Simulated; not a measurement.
I2+, configuration [Kr] 4d10 5s2 5p3 (the NIST ground configuration).

All-electron calculation, scalar-relativistic Kohn-Sham, exchange-only LDA, spin-unpolarised, spherical densities, finite nucleus; Fermi nuclear charge, rms radius 4.75 fm. Program: a radial shooting solver on a logarithmic mesh with Libxc functionals.

Energy parts (hartree):
part                    energy
total              -7104.22908
kinetic             7458.51158
electron-nucleus  -17166.33362
Hartree             2773.07364
exchange            -169.48068

Orbitals (lengths in bohr, moments of r in powers of bohr; <r^-3> diverges for s and p1/2):
orbital  occ.  eigenvalue (hartree)      <r^4>     <r^2>  <r^-3>
1s          2             -1211.383  2.650e-06  0.001006       -
2s          2             -187.7705  0.0004516   0.01622       -
2p          6             -168.7038  0.0003260   0.01283    5766
3s          2             -38.42339    0.01945    0.1131       -
3p          6             -32.24294    0.02041    0.1133    1101
3d         10             -22.95610    0.01780   0.09875   151.9
4s          2              -7.30400     0.5655    0.6192       -
4p          6              -5.36323     0.7815    0.7156   217.0
4d         10              -2.53215      1.684    0.9919   22.49
5s          2              -1.28237      23.37     3.965       -
5p          3              -0.86000      47.52     5.573   25.64

The highest occupied level is 5p at -23.402 eV. Summed over all electrons, <r^2> = 42.10 bohr^2, which gives a Langevin (diamagnetic) susceptibility term of -33.3 x 10^-6 cm^3/mol. The electron density at the nucleus is 2.56e+05 e/bohr^3 (large components only). The density falls to 0.001 e/bohr^3 at r = 3.93 bohr. For comparison, the ionisation energy in NIST's Atomic Spectra Database is 29.57 eV (measured). In exact Kohn-Sham theory the highest level is minus the ionisation energy, but local and semilocal functionals leave it too shallow, through self-interaction and a potential that decays too fast; potentials with the right tail come closer.

Run on one thread of a shared host, so times are rough (AMD EPYC 7R43 64-Core Processor): 0.13 s of CPU time, 0.13 s wall, 14 iterations on 2254 mesh points.

Beside tabulated values, note that spin-unpolarised runs miss the spin-polarisation part of the exchange energy of open shells.
